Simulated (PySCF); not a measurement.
B3LYP has the VWN-RPA correlation part, as in Gaussian. 

Cartesian coordinates (Å):
```xyz
19

Zn    -0.0057     0.3038     0.0809
N      0.0294     0.7487    -1.6764
C      0.9541     0.1673    -2.6187
C     -0.7886     1.7936    -2.2422
H      0.4325    -0.2888    -3.5006
H      1.6755     0.9165    -3.0404
H      1.5596    -0.6369    -2.1509
H     -0.1853     2.6526    -2.6391
H     -1.4098     1.4293    -3.1022
H     -1.4912     2.2113    -1.4909
N     -0.0400    -0.1855     1.8264
C     -0.9347    -1.1904     2.3462
C      0.7458     0.4682     2.8445
H     -0.3891    -2.0059     2.8897
H     -1.6782    -0.7760     3.0776
H     -1.5158    -1.6766     1.5348
H      0.1163     0.9944     3.6101
H      1.3875    -0.2532     3.4155
H      1.4263     1.2285     2.4069
```
Charge 0, spin multiplicity 1.

**Question.** Give the HOMO, LUMO and dipole moment at the level B3LYP-D3(BJ)/def2-TZVP // PBE-D3(BJ)/def2-SVP run with PySCF.

**Answer.** 
```json
{
  "HOMO": "-5.54 eV",
  "LUMO": "-0.54 eV",
  "dipole_moment": "0.09 D"
}
```
